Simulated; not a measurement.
`C=CCN([SiH3])C=C` + `N[SiH3]` → `C=CCN[SiH3]` + `C=CN[SiH3]`  (substitution at a C–N bond)

Calculated with an electronic-structure code (gas phase, PBE0-D4/def2-TZVP geometries, no zero-point term in ΔE). CCSD(T)/CBS adds triple-zeta CCSD(T) − MP2 to the extrapolated MP2 energy (def2 sets, frozen cores). This one scheme is used for every species. Functionals use def2-TZVPP. HSE06 is defined as in plane-wave codes. One conformer a species, not always the lowest.

`C=CCN([SiH3])C=C`:

```xyz
18

C     2.556    0.707    0.619
C     1.245    0.720    0.798
C     0.240    0.885   -0.301
N    -0.880   -0.036   -0.226
Si   -2.377    0.519    0.448
C    -0.682   -1.352   -0.605
C     0.451   -1.915   -1.028
H     2.992    0.784   -0.373
H     3.244    0.619    1.451
H     0.833    0.627    1.801
H    -0.165    1.904   -0.258
H     0.729    0.786   -1.278
H    -3.399   -0.523    0.183
H    -2.293    0.761    1.916
H    -2.743    1.810   -0.193
H    -1.586   -1.953   -0.556
H     0.441   -2.953   -1.329
H     1.395   -1.390   -1.070
```

`N[SiH3]`:

Z-matrix (Å, degrees):
```
Si
N 1 1.720
H 1 1.486 2 107.9
H 1 1.494 2 116.0 3 -120.3
H 1 1.486 2 107.9 3 119.4
H 2 1.007 1 119.6 3 -168.6
H 2 1.007 1 119.6 3 49.2
```

`C=CCN[SiH3]`:

```xyz
14

C    -1.281   -1.782   -1.378
C    -0.513   -1.214   -0.460
C    -0.782    0.125    0.151
N     0.299    1.072   -0.052
Si    1.539    1.368    1.097
H    -2.185   -1.296   -1.735
H    -1.043   -2.750   -1.804
H     0.393   -1.715   -0.124
H    -0.930    0.012    1.232
H    -1.722    0.525   -0.247
H     0.505    1.229   -1.027
H     0.905    1.723    2.396
H     2.451    0.214    1.369
H     2.363    2.491    0.582
```

`C=CN[SiH3]`:

Z-matrix (Å, degrees):
```
Si
N 1 1.728
H 1 1.490 2 113.8
H 1 1.484 2 106.8 3 -119.9
H 1 1.485 2 108.6 3 120.0
C 2 1.382 1 125.6 3 -76.4
H 2 1.009 1 119.2 3 93.7
C 6 1.332 2 126.7 1 170.7
H 6 1.088 2 113.8 1 -10.2
H 8 1.085 6 122.0 2 -1.1
H 8 1.080 6 120.2 2 178.5
```

```
             level  ΔE (kcal/mol)  difference from CCSD(T)/CBS
         revPBE-D4            2.5                         -0.4
         r2SCAN-D4            2.0                         -0.9
            B97M-V            2.0                         -0.9
          HSE06-D4            1.8                         -1.1
      CAM-B3LYP-D4            1.8                         -1.1
            B2PLYP            1.2                         -1.7
          PBE-QIDH            2.2                         -0.7
              BLYP           -1.0                         -3.9
           r2SCANh            1.5                         -1.4
           r2SCAN0            1.4                         -1.5
             BHLYP           -0.1                         -3.0
         CAM-B3LYP            0.4                         -2.5
           LC-ωPBE            1.0                         -1.9
      MP2/def2-SVP            2.7                         -0.2
     CCSD/def2-SVP            1.4                         -1.5
SCS-MP2/def2-TZVPP            2.8                         -0.1
       CCSD(T)/CBS            2.9                            0
```

Largest T1 diagnostic among the species: 0.012.

The D4 term adds +2.3 kcal/mol with B3LYP and +1.3 kcal/mol with PBE0; it sums over pairs of atoms, weighted by their polarisabilities, and B3LYP, whose exchange is more repulsive, gets the larger term. In def2-TZVPP, CCSD(T) changes the Hartree–Fock value by +4.4 kcal/mol (the triples alone add +0.7 kcal/mol) and MP2 changes it by +5.4 kcal/mol.

B3LYP here is the variant with VWN-RPA as its local correlation; programs differ in this.

CCSD(T)/CBS has its own doubt, a few kJ/mol and more with outer-core shells, so smaller differences from it don't rank the levels.

Wall times of runs on species here (7 to 18 atoms): revPBE-D4/def2-TZVPP single point (4 runs), 0.55 to 7.5 s each on 2 to 4 threads, plus one NVIDIA H100 GPU for one of the runs; LC-wPBE/def2-TZVPP single point (4 runs), 0.7 to 9 s each on 2 to 4 threads, plus one NVIDIA H100 GPU for one of the runs; CAM-B3LYP-D4/def2-TZVPP single point (4 runs), 0.8 to 8 s each on 2 to 4 threads, plus one NVIDIA H100 GPU for one of the runs; B3LYP-D4/def2-TZVPP single point (4 runs), 0.85 to 9 s each on 2 to 4 threads, plus one NVIDIA H100 GPU for one of the runs; CCSD(T)/def2-TZVPP single point (4 runs), 3.6 s to 5.4 min each on 2 to 4 threads, plus one NVIDIA H100 GPU for 2 of the runs; PBE0-D4/def2-TZVP vibrational analysis (3 runs), 15 s to 4.2 min each on 2 to 4 threads, plus one NVIDIA H100 GPU for one of the runs. They ran on AMD EPYC 7R13 or Arm Neoverse V2 (where recorded). Some hosts and some GPUs were shared, and the program was a development build.
